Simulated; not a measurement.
Results of a calculation; reference values are marked as such.
Species: U+. Configuration: [Rn] 5f3 7s2.

Level of theory: scalar-relativistic Kohn-Sham, Slater X-alpha with alpha = 0.667, spin-polarised, spherical densities, finite nucleus; open shells are filled with parallel spins first (spin-orbit coupling, left out, can overturn this in heavy ions); Fermi nuclear charge, rms radius 5.8571 fm (a radial shooting solver on a logarithmic mesh with Libxc functionals).

Energy parts (eV):
part                   energy
total              -760227.94
kinetic             892740.89
electron-nucleus  -1923263.86
Hartree             282488.53
exchange            -12193.49

Orbitals (lengths in bohr, moments of r in powers of bohr):
| orbital | occ. | eigenvalue (eV) | <r^2> | <r> | <r^4> |
|---|---|---|---|---|---|
| 1s up | 1 | -115838.8 | 0.0002623 | 0.01367 | 1.965e-07 |
| 1s down | 1 | -115838.8 | 0.0002623 | 0.01367 | 1.965e-07 |
| 2s up | 1 | -21667.54 | 0.003918 | 0.05737 | 0.00002690 |
| 2s down | 1 | -21667.53 | 0.003918 | 0.05737 | 0.00002690 |
| 2p up | 3 | -18024.46 | 0.003498 | 0.05341 | 0.00002443 |
| 2p down | 3 | -18024.46 | 0.003498 | 0.05341 | 0.00002443 |
| 3s up | 1 | -5474.893 | 0.02509 | 0.1480 | 0.0009494 |
| 3s down | 1 | -5474.637 | 0.02509 | 0.1480 | 0.0009493 |
| 3p up | 3 | -4462.983 | 0.02688 | 0.1522 | 0.001130 |
| 3p down | 3 | -4462.720 | 0.02687 | 0.1522 | 0.001130 |
| 3d up | 5 | -3579.994 | 0.02237 | 0.1384 | 0.0008718 |
| 3d down | 5 | -3579.784 | 0.02237 | 0.1384 | 0.0008718 |
| 4s up | 1 | -1398.284 | 0.1159 | 0.3206 | 0.01922 |
| 4s down | 1 | -1398.088 | 0.1159 | 0.3206 | 0.01922 |
| 4p up | 3 | -1067.452 | 0.1353 | 0.3452 | 0.02668 |
| 4p down | 3 | -1067.271 | 0.1353 | 0.3452 | 0.02667 |
| 4d up | 5 | -733.2068 | 0.1477 | 0.3583 | 0.03356 |
| 4d down | 5 | -733.0086 | 0.1476 | 0.3582 | 0.03354 |
| 4f up | 7 | -378.6808 | 0.1474 | 0.3548 | 0.03883 |
| 4f down | 7 | -378.3997 | 0.1473 | 0.3547 | 0.03874 |
| 5s up | 1 | -315.9701 | 0.4980 | 0.6675 | 0.3479 |
| 5s down | 1 | -314.9820 | 0.4967 | 0.6666 | 0.3459 |
| 5p up | 3 | -213.4901 | 0.6347 | 0.7520 | 0.5759 |
| 5p down | 3 | -212.1971 | 0.6324 | 0.7507 | 0.5717 |
| 5d up | 5 | -105.5504 | 0.8897 | 0.8851 | 1.198 |
| 5d down | 5 | -103.9123 | 0.8857 | 0.8829 | 1.189 |
| 5f up | 3 | -10.1998 | 2.629 | 1.457 | 15.61 |
| 5f down | 0 | -8.4407 | 2.827 | 1.498 | 19.48 |
| 6s up | 1 | -54.8620 | 2.404 | 1.467 | 8.274 |
| 6s down | 1 | -52.9745 | 2.426 | 1.474 | 8.459 |
| 6p up | 3 | -30.0660 | 3.659 | 1.804 | 19.93 |
| 6p down | 3 | -28.5221 | 3.742 | 1.823 | 21.01 |
| 7s up | 1 | -9.3399 | 15.21 | 3.688 | 339.4 |
| 7s down | 1 | -8.9672 | 15.96 | 3.777 | 374.3 |

The highest occupied level is 7s down at -8.967 eV. Spin moment in Bohr magnetons: 3. The density falls to 0.001 e/bohr^3 at r = 5.00 bohr.

The calculation behind this took 0.26 s on one thread (processor not recorded).
